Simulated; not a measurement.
Basis-set extrapolation for C2H7NSi2, SMILES `[SiH3]C1=CN1[SiH3]` (PBE0-D4/def2-TZVP geometry, frozen core, the Gaussian-basis code of the program). Multiplicity 1, RHF reference.

```
                      def2-TZVPP   def2-QZVPP
                 HF  -712.072600  -712.097143
    MP2 correlation    -0.769986    -0.822423
CCSD(T) correlation    -0.856269      not run
```

Energies in hartree. Use E(X) = E(∞) + A·exp(−7.88·√X) for Hartree–Fock and E(X) = E(∞) + B·X^(−2.97) for correlation, with X = 3 and 4, and add CCSD(T) minus MP2 of the smaller set to the MP2 limit.

What is the CCSD(T) energy at the basis-set limit?

HF limit: -712.097143 + (-0.024543) × 0.13774 = -712.10052. MP2 limit: -0.822423 + (-0.052437) × 0.74074 = -0.86127. Higher-order term: -0.856269 − (-0.769986) = -0.08628. Total: -713.04807 hartree, 74.8 kcal/mol below CCSD(T)/def2-TZVPP.

Wall times of runs on this molecule (12 atoms): PBE0-D4/def2-TZVPP single point, 3.4 s; CCSD(T)/def2-TZVPP single point, 2.9 min. They ran on 4 threads of Arm Neoverse V2. The hosts were shared, so the times are rough. The program was a development build.
